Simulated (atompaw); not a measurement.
# Plane-wave convergence, PAW (atompaw) potential for Pa (Z = 91)

Pa, PAW, made with atompaw 4.2.0.5 (PBEsol, scalar-relativistic). Core [Xe] 4f14 5d10, reference 5f2 6s2 6p6 6d1 7s1.75 7p0.25. Waves: 6s (bound); 7s (bound); 6p (bound); 7p (bound); 6d (bound); 6d channel at 0.85 Ry; 5f (bound); 5f channel at 1.35 Ry. Local part: bessel scheme, radius 2.80 bohr. Core correction: smooth core density matched at 2.55 bohr. Augmentation charge: gaussian compensation charge, radius 2.55 bohr; PAW radius 3.00 bohr; waves and projectors: bloechl.

The pseudo-atom Hamiltonian at the reference potential is diagonalised in spherical Bessel functions j_l(qr) that vanish at 20 bohr, with q² up to the cutoff. All-electron valence levels (Ry): 6s -3.3872, 7s -0.3245, 6p -1.6733, 7p -0.0971, 6d -0.1954, 5f -0.1996.

How do the lowest levels (Ry) of each channel move with the cutoff, and are there ghosts?

```json
{"cutoff (Ry)": "8", "s #1": "-3.3548", "s #2": "-0.3235", "s #3": "-0.0095", "p #1": "-1.6282", "p #2": "-0.0923", "d #1": "-0.1899", "d #2": "0.0389", "f #1": "0.0368", "f #2": "0.0881", "Σ f·Δε (mRy)": "816.7"}
{"cutoff (Ry)": "12", "s #1": "-3.3843", "s #2": "-0.3245", "s #3": "-0.0096", "p #1": "-1.6677", "p #2": "-0.0966", "d #1": "-0.1950", "d #2": "0.0385", "f #1": "-0.1221", "f #2": "0.0842", "Σ f·Δε (mRy)": "195.0"}
{"cutoff (Ry)": "18", "s #1": "-3.3871", "s #2": "-0.3245", "s #3": "-0.0096", "p #1": "-1.6731", "p #2": "-0.0971", "d #1": "-0.1954", "d #2": "0.0385", "f #1": "-0.1833", "f #2": "0.0838", "Σ f·Δε (mRy)": "34.1"}
{"cutoff (Ry)": "21", "s #1": "-3.3872", "s #2": "-0.3245", "s #3": "-0.0096", "p #1": "-1.6733", "p #2": "-0.0971", "d #1": "-0.1954", "d #2": "0.0385", "f #1": "-0.1916", "f #2": "0.0838", "Σ f·Δε (mRy)": "16.2"}
{"cutoff (Ry)": "30", "s #1": "-3.3872", "s #2": "-0.3245", "s #3": "-0.0096", "p #1": "-1.6733", "p #2": "-0.0971", "d #1": "-0.1954", "d #2": "0.0385", "f #1": "-0.1991", "f #2": "0.0837", "Σ f·Δε (mRy)": "1.0"}
{"cutoff (Ry)": "40", "s #1": "-3.3872", "s #2": "-0.3245", "s #3": "-0.0096", "p #1": "-1.6733", "p #2": "-0.0971", "d #1": "-0.1954", "d #2": "0.0385", "f #1": "-0.1995", "f #2": "0.0837", "Σ f·Δε (mRy)": "0.0"}
{"cutoff (Ry)": "400", "s #1": "-3.3872", "s #2": "-0.3245", "s #3": "-0.0096", "p #1": "-1.6733", "p #2": "-0.0971", "d #1": "-0.1954", "d #2": "0.0385", "f #1": "-0.1996", "f #2": "0.0837", "Σ f·Δε (mRy)": "0.0"}
```

Result: no extra level below or beside the all-electron valence levels (s, p, d, f tested); 10 mRy is reached at 25 Ry and 1 mRy at 30 Ry.

The atompaw run behind this took 14 s (wall time) on one thread (processor not recorded).
